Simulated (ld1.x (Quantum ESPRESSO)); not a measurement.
Pseudopotential generation for Np: ultrasoft, PBEsol, scalar-relativistic.

```json
{"Element": "Np", "Generator": "ld1.x (Quantum ESPRESSO) 7.5", "Type": "ultrasoft", "Functional": "PBEsol", "Relativity": "scalar-relativistic", "Frozen core": "[Xe] 4f14 5d10", "Valence charge": "15", "Reference configuration": "5f4 6s2 6p6 6d1 7s1.5 7p0 (charge +0.5)", "Partial waves": "6s (bound): rcut 1.80, rcutus 2.15 bohr; 7s (bound): rcut 1.80, rcutus 2.15 bohr; 6p (bound): rcut 2.30, rcutus 2.60 bohr; 7p (bound, empty): rcut 2.30, rcutus 2.60 bohr; 6d (bound): rcut 2.00, rcutus 2.60 bohr; 6d channel at 0.9 Ry: rcut 2.00, rcutus 2.60 bohr; 5f (bound): rcut 1.20, rcutus 1.55 bohr; 5f channel at 1.15 Ry: rcut 1.20, rcutus 1.55 bohr", "Local potential": "all-electron potential smoothed inside 1.30 bohr (lloc = -1)", "Core correction": "Bessel-smoothed model core inside 1.45 bohr", "Augmentation charge": "built from norm-conserving waves at rcut, not smoothed further"}
```

All-electron outer shells of the reference configuration (PBEsol, scalar-relativistic, ld1.x):

| shell | level (eV) | outermost node (bohr) | outermost maximum (bohr) |
| --- | --- | --- | --- |
| 5p | -220.22 | 0.40 | 0.69 |
| 5d | -107.56 | 0.42 | 0.78 |
| 6s | -52.98 | 0.76 | 1.32 |
| 6p | -26.98 | 0.87 | 1.58 |
| 5f | -7.24 | 0.43 | 1.02 |
| 7s | -6.84 | 1.71 | 3.34 |
| 6d | -5.00 | 1.05 | 2.32 |
| 7p | -3.14 | 2.16 | 4.56 |

Results:

```json
{
 "Configuration tests": "test run stopped at test 4 of 7 (negative rho)",
 "Lowest eigenvalue of the overlap operator": "-0.49 (p channel); it is negative, so in a basis up to 400 Ry S is not positive definite and the file is unfit for use"
}
```

An occupied level of the Bessel-basis test differs from the generator's by 1.23 Ry, so cutoffs and ghosts were not judged. Its overlap operator is not positive definite in a basis up to 400 Ry (lowest eigenvalue p -0.49), so the file is unfit for use: the generalised eigenproblem breaks down once the basis is large enough, and its test numbers describe a broken file. The potential misses its own reference levels by up to 0.8 eV.

Generation and tests took about 3 s on one core of a shared server CPU.
